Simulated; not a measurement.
C3H9FSi (`CC(F)C[SiH3]`). Total charge 0; spin multiplicity 1.

```tsv
atom	x (Å)	y (Å)	z (Å)
C1	1.402	0.332	1.493
C2	0.809	-0.008	0.150
F3	1.038	-1.366	-0.093
C4	-0.678	0.255	0.043
Si5	-1.461	-0.419	-1.533
H6	1.276	1.397	1.702
H7	0.904	-0.237	2.281
H8	2.468	0.099	1.513
H9	1.338	0.532	-0.645
H10	-1.194	-0.172	0.911
H11	-0.850	1.336	0.076
H12	-0.653	-0.004	-2.712
H13	-1.570	-1.898	-1.512
H14	-2.829	0.152	-1.674
```

(1) What are the harmonic wavenumbers in cm⁻¹ at PBE0-D4/def2-TZVP (finite differences of forces, unscaled)? (An estimate is asked.)

(2) Is this a minimum?

(3) Give the ideal-gas thermochemistry at 298.15 K and 1 bar (rigid rotor, harmonic oscillator; point group C1, symmetry number 1).

Answers

(1) Computed: 70, 138, 160, 240, 326, 418, 459, 531, 603, 753, 826, 869, 925, 944, 951, 954, 1024, 1099, 1161, 1218, 1233, 1367, 1381, 1405, 1437, 1475, 1487, 2217, 2219, 2245, 3039, 3050, 3056, 3101, 3136, 3141.

(2) Yes, all 36 modes are real.

(3) Zero-point energy 291.0 kJ/mol; H(298) − E = 312.6 kJ/mol; entropy 347.4 J/(mol·K), of which translation 165.3, rotation 112.0, vibration 70.1; G(298) − E = 209.0 kJ/mol. Modes under 100 cm⁻¹ are hindered rotations or soft bends, so the harmonic entropy is rough.

Wall times of runs on this molecule (14 atoms): PBE0-D4/def2-TZVP relaxation, 32 s; PBE0-D4/def2-TZVP vibrational analysis, 3.9 min. They ran on 4 threads of Intel Xeon at 2.8 GHz. The hosts were shared, so the times are rough. The program was a development build.
